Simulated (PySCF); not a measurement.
H6BN, triplet, at the geometry of the source list (a higher spin typed on purpose: for a closed-shell molecule this is an excited state); PySCF with DF-CAMB3LYP/aug-cc-pVDZ.

PySCF was given this input:
```python
from pyscf import gto, scf, dft

mol = gto.Mole()
mol.atom = '''
    B    -0.82450000    0.10850000   -0.01790000
    N     0.82090000   -0.11000000    0.01830000
    H    -1.22580000   -0.63090000   -0.85970000
    H    -0.98570000    1.25740000   -0.28830000
    H    -1.20760000   -0.17230000    1.07380000
    H     1.01810000   -1.06680000    0.28750000
    H     1.21580000    0.53540000    0.69280000
    H     1.18890000    0.07880000   -0.90660000
'''
mol.basis = 'aug-cc-pvdz'
mol.spin = 2
mol.verbose = 4
mol.build()

mf = dft.UKS(mol)
mf.xc = 'camb3lyp'
mf = mf.density_fit(auxbasis='def2-universal-jkfit')
mf.kernel()
```

Output, abridged:

```
PySCF version 2.14.0

[INPUT] verbose = 4
[INPUT] num. atoms = 8
[INPUT] num. electrons = 18
[INPUT] charge = 0
[INPUT] spin (= nelec alpha-beta = 2S) = 2
[INPUT] symmetry False subgroup None
[INPUT] Mole.unit = angstrom
[INPUT] Symbol           X                Y                Z      unit          X                Y                Z       unit  Magmom
[INPUT]  1 B     -0.824500000000   0.108500000000  -0.017900000000 AA   -1.558079189704   0.205035284515  -0.033826097630 Bohr   0.0
[INPUT]  2 N      0.820900000000  -0.110000000000   0.018300000000 AA    1.551276175655  -0.207869873702   0.034581988080 Bohr   0.0
[INPUT]  3 H     -1.225800000000  -0.630900000000  -0.859700000000 AA   -2.316426283492  -1.192228211988  -1.624597549289 Bohr   0.0
[INPUT]  4 H     -0.985700000000   1.257400000000  -0.288300000000 AA   -1.862703040984   2.376141629028  -0.544808041712 Bohr   0.0
[INPUT]  5 H     -1.207600000000  -0.172300000000   1.073800000000 AA   -2.282033268025  -0.325599811263   2.029187912558 Bohr   0.0
[INPUT]  6 H      1.018100000000  -1.066800000000   0.287500000000 AA    1.923930167420  -2.015959829686   0.543296260812 Bohr   0.0
[INPUT]  7 H      1.215800000000   0.535400000000   0.692800000000 AA    2.297529022246   1.011759367092   1.309202259099 Bohr   0.0
[INPUT]  8 H      1.188900000000   0.078800000000  -0.906600000000 AA    2.246695389495   0.148910418616  -1.713225704531 Bohr   0.0

nuclear repulsion = 40.7637439694102
number of shells = 46
number of NR pGTOs = 136
number of NR cGTOs = 100
basis = aug-cc-pvdz
ecp = {}

******** <class 'pyscf.df.df_jk.DFUKS'> ********
method = DFUKS
initial guess = minao
damping factor = 0
level_shift factor = 0
DIIS = <class 'pyscf.scf.diis.CDIIS'>
diis_start_cycle = 1
diis_space = 8
diis_damp = 0
SCF conv_tol = 1e-09
SCF conv_tol_grad = None
SCF max_cycles = 50
direct_scf = False
number electrons alpha = 10  beta = 8
XC library pyscf.dft.libxc version 7.1.2
    S. Lehtola, C. Steigemann, M. J. T. Oliveira, and M. A. L. Marques,  SoftwareX 7, 1–5 (2018)
XC functionals = camb3lyp
    T. Yanai, D. P. Tew, and N. C. Handy,  Chem. Phys. Lett. 393, 51 (2004)
radial grids:
    Treutler-Ahlrichs [JCP 102, 346 (1995); DOI:10.1063/1.469408] (M4) radial grids

becke partition: Becke, JCP 88, 2547 (1988); DOI:10.1063/1.454033
pruning grids: <function nwchem_prune>
grids dens level: 3
symmetrized grids: False
atomic radii adjust function: <function treutler_atomic_radii_adjust>
small_rho_cutoff = 0
Set gradient conv threshold to 3.16228e-05
tot grids = 86800
******** <class 'pyscf.df.df.DF'> ********
auxbasis = def2-universal-jkfit
Create RSH-DF object <pyscf.df.df.DF object> for omega=0.33
******** <class 'pyscf.df.df.DF'> ********
auxbasis = auxmol.basis = def2-universal-jkfit
init E= -83.1138865200006

cycle= 1 E= -82.9051344013328  delta_E= 0.209  |g|= 0.136  |ddm|=   11

cycle= 2 E= -82.9220469616023  delta_E= -0.0169  |g|= 0.0417  |ddm|=  5.9

cycle= 3 E= -82.923427600595  delta_E= -0.00138  |g|= 0.022  |ddm|= 1.08

cycle= 4 E= -82.9237614827894  delta_E= -0.000334  |g|= 0.00922  |ddm|= 0.383

cycle= 5 E= -82.9238321308147  delta_E= -7.06e-05  |g|= 0.00331  |ddm|= 0.21

cycle= 6 E= -82.9238479601375  delta_E= -1.58e-05  |g|= 0.0011  |ddm|= 0.0777

cycle= 7 E= -82.9238534677826  delta_E= -5.51e-06  |g|= 0.000758  |ddm|= 0.0219

cycle= 8 E= -82.9238580196657  delta_E= -4.55e-06  |g|= 0.000754  |ddm|= 0.00754

cycle= 9 E= -82.9238620048271  delta_E= -3.99e-06  |g|= 0.000746  |ddm|= 0.00587

cycle= 10 E= -82.9238709278192  delta_E= -8.92e-06  |g|= 0.000755  |ddm|= 0.0123

cycle= 11 E= -82.9238510927304  delta_E= 1.98e-05  |g|= 0.000753  |ddm|= 0.0265

cycle= 12 E= -82.9238652163566  delta_E= -1.41e-05  |g|= 0.000764  |ddm|= 0.0187

cycle= 13 E= -82.9235006721885  delta_E= 0.000365  |g|= 0.0139  |ddm|= 0.443

cycle= 14 E= -82.923592542696  delta_E= -9.19e-05  |g|= 0.00973  |ddm|= 0.0724

cycle= 15 E= -82.9237169816132  delta_E= -0.000124  |g|= 0.00314  |ddm|= 0.16

cycle= 16 E= -82.9235877483558  delta_E= 0.000129  |g|= 0.00996  |ddm|= 0.168

cycle= 17 E= -82.9235588034587  delta_E= 2.89e-05  |g|= 0.0114  |ddm|= 0.028

cycle= 18 E= -82.9235702109895  delta_E= -1.14e-05  |g|= 0.0108  |ddm|= 0.00887

cycle= 19 E= -82.9235790164038  delta_E= -8.81e-06  |g|= 0.0104  |ddm|= 0.00681

cycle= 20 E= -82.9237451055602  delta_E= -0.000166  |g|= 0.00164  |ddm|= 0.223

cycle= 21 E= -82.9237674088756  delta_E= -2.23e-05  |g|= 0.000863  |ddm|= 0.0352

cycle= 22 E= -82.9237683236572  delta_E= -9.15e-07  |g|= 0.000761  |ddm|= 0.00406

cycle= 23 E= -82.923768838432  delta_E= -5.15e-07  |g|= 0.000779  |ddm|= 0.000935

cycle= 24 E= -82.9237647741374  delta_E= 4.06e-06  |g|= 0.000701  |ddm|= 0.00664

cycle= 25 E= -82.9237439181368  delta_E= 2.09e-05  |g|= 0.000702  |ddm|= 0.0353

cycle= 26 E= -82.9237098832519  delta_E= 3.4e-05  |g|= 0.00117  |ddm|= 0.0698

cycle= 27 E= -82.9236981336049  delta_E= 1.17e-05  |g|= 0.000951  |ddm|= 0.035

cycle= 28 E= -82.9236862261199  delta_E= 1.19e-05  |g|= 0.000221  |ddm|= 0.0561

cycle= 29 E= -82.9236832607262  delta_E= 2.97e-06  |g|= 0.000134  |ddm|= 0.025

cycle= 30 E= -82.9236820832032  delta_E= 1.18e-06  |g|= 7.42e-05  |ddm|= 0.0201

cycle= 31 E= -82.9236818003347  delta_E= 2.83e-07  |g|= 0.000185  |ddm|= 0.0147

cycle= 32 E= -82.9236818312778  delta_E= -3.09e-08  |g|= 3.38e-05  |ddm|= 0.000891

cycle= 33 E= -82.9236818369431  delta_E= -5.67e-09  |g|= 1.51e-05  |ddm|= 0.00247

cycle= 34 E= -82.923681835461  delta_E= 1.48e-09  |g|= 1.07e-05  |ddm|= 0.000838

cycle= 35 E= -82.9236818353692  delta_E= 9.18e-11  |g|= 1.03e-05  |ddm|= 0.000464

Extra cycle  E= -82.9236818354649  delta_E= -9.57e-11  |g|= 3.55e-06  |ddm|= 6.04e-05
converged SCF energy = -82.9236818354649  <S^2> = 2.0076909  2S+1 = 3.0051229
```
